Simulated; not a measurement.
Reactions of C11H14O (`CC(C)CC(=O)c1ccccc1`).

Program: an electronic-structure code. Geometries: PBE0-D4/def2-TZVP. ΔE: electronic, gas phase. CBS: MP2 limit from def2 TZ/QZ plus the TZ coupled-cluster correction, frozen cores. This one scheme is used for every species. DFT in def2-TZVPP. def2 core potentials past Kr. For Sn outer-core shells are correlated without core-valence functions, which leaves a few kJ/mol of doubt a bond. Each species was taken in one conformer, which may not be the lowest.

| reaction | B2PLYP (kJ/mol) | r2SCAN-D4 (kJ/mol) | PBE0-D4 (kJ/mol) | CCSD(T)/CBS(def2) (kJ/mol) |
| --- | --- | --- | --- | --- |
| `CC(C)CC(=O)c1ccccc1` + `CC(C)C=O` → `CC(C)C(=O)CC(=O)c1ccccc1` + `CCC` | -25 | -30 | -26 | -20 |
| `CC(C)CC(=O)c1ccccc1` + H₂O → `CC(C)CC(=O)O` + `c1ccccc1` | -41 | -39 | -35 | -25 |
| `CC(C)CC(=O)c1ccccc1` + `O[Si]Cl` → `CC(C)O[Si]Cl` + `CC(=O)c1ccccc1` | 17 | 18 | 22 | 27 |
| `CC(C)CC(=O)c1ccccc1` + H₂O → `O=C(O)c1ccccc1` + `CC(C)C` | -56 | -57 | -51 | -36 |
| `CC(C)CC(=O)c1ccccc1` + H₂ → `CC(=O)c1ccccc1` + `CCC` | -69 | -58 | -59 | -53 |
| `CC(C)CC(=O)c1ccccc1` + H₂ → `CC(C)C` + `O=Cc1ccccc1` | -50 | -37 | -38 | -35 |
| `CC(C)CC(=O)c1ccccc1` + CH₄ → `CC(=O)CC(C)C` + `c1ccccc1` | 17 | 23 | 21 | 20 |
| `CC(C)CC(=O)c1ccccc1` + `[Cl][SnH]([Cl])[Cl]` → `CC(C)[CH2][Sn]([Cl])([Cl])[Cl]` + `O=Cc1ccccc1` | -29 | -25 | -24 | -30 |
| `CC(C)CC(=O)c1ccccc1` + CH₃NH₂ → `CNC(C)C` + `CC(=O)c1ccccc1` | 12 | 13 | 15 | 19 |
| `CC(C)CC(=O)c1ccccc1` + CH₃OH → `COC(=O)c1ccccc1` + `CC(C)C` | -68 | -70 | -63 | -54 |

Largest T1 diagnostic: 0.014, for `O[Si]Cl`.

Wall times of runs on species here (2 to 28 atoms): PBE0-D4/def2-TZVPP single point (22 runs), 0.05 to 19 s each on 2 to 11 threads, plus one NVIDIA H100 GPU for 9 of the runs; PBE0-D4/def2-TZVP vibrational analysis (13 runs), 0.15 s to 4.5 min each on 2 to 4 threads, plus one NVIDIA H100 GPU for one of the runs. They ran on various AMD EPYC, Arm Neoverse and Intel Xeon processors (where recorded). Some hosts and some GPUs were shared, so the times are rough. The program was a development build.
